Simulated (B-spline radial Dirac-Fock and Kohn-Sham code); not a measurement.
**Widths and yields of inner-shell holes in Es⁵⁺**

System: the Es⁵⁺ ion in the configuration 1s2 2s2 2p6 3s2 3p6 3d10 4s2 4p6 4d10 4f14 5s2 5p6 5d10 5f8 6s2 6p6.

The run's input, task.json:

```json
{"items": [{
  "Z": 99,
  "q": 5,
  "cfg": [[1, 0, 2], [2, 0, 2], [2, 1, 6], [3, 0, 2], [3, 1, 6], [3, 2, 10], [4, 0, 2], [4, 1, 6], [4, 2, 10], [4, 3, 14], [5, 0, 2], [5, 1, 6], [5, 2, 10], [5, 3, 8], [6, 0, 2], [6, 1, 6]],
  "A": 252,
  "rrms": 5.8505,
  "do": ["binding", "quiet", "decay"],
  "holes": ["K", "L1", "L2", "L3", "M1", "M2", "M3", "M4", "M5", "N1", "N2", "N3", "N4", "N5", "N6", "N7"]
}]}
```

Command: `python xray_run.py task.json out`

Calculated with a radial B-spline solver, using independent-particle rates on relativistic LDA orbitals of the hole state (multipoles up to L = 3, Coulomb Auger matrix elements, transition energies from Dirac-Fock).

Partial widths are in eV. Coster-Kronig decay leaves a hole in the same principal shell; its rates are the weakest part of the model, often 1.5 to 2.5 times too large and more for N holes. Holes without an open Auger channel, or with an unreliable SCF state, are not listed.

```tsv
hole	radiative	Auger	Coster-Kronig	total	fluorescence yield	lifetime (fs)
1s	122	2.36	0	124	0.981	0.00530
2s	3.60	2.35	11.4	17.3	0.208	0.0380
2p1/2	6.12	3.16	2.47	11.7	0.521	0.0560
2p3/2	5.04	4.99	0	10.0	0.502	0.0656
3s	0.185	1.83	18.0	20.0	0.00922	0.0329
3p1/2	0.194	1.93	13.7	15.8	0.0122	0.0416
3p3/2	0.219	2.87	8.69	11.8	0.0186	0.0559
3d3/2	0.296	3.95	0.205	4.45	0.0665	0.148
3d5/2	0.271	4.26	0	4.53	0.0598	0.145
4s	0.0125	0.581	11.6	12.2	0.00102	0.0538
4p1/2	0.0148	0.627	8.91	9.55	0.00155	0.0689
4p3/2	0.0101	0.727	7.21	7.94	0.00128	0.0829
4d3/2	0.00685	0.855	5.26	6.12	0.00112	0.107
4d5/2	0.00527	0.967	4.85	5.82	0.000905	0.113
4f5/2	0.000246	0.602	0	0.602	0.000408	1.09
4f7/2	0.000218	0.721	0	0.721	0.000303	0.913
```
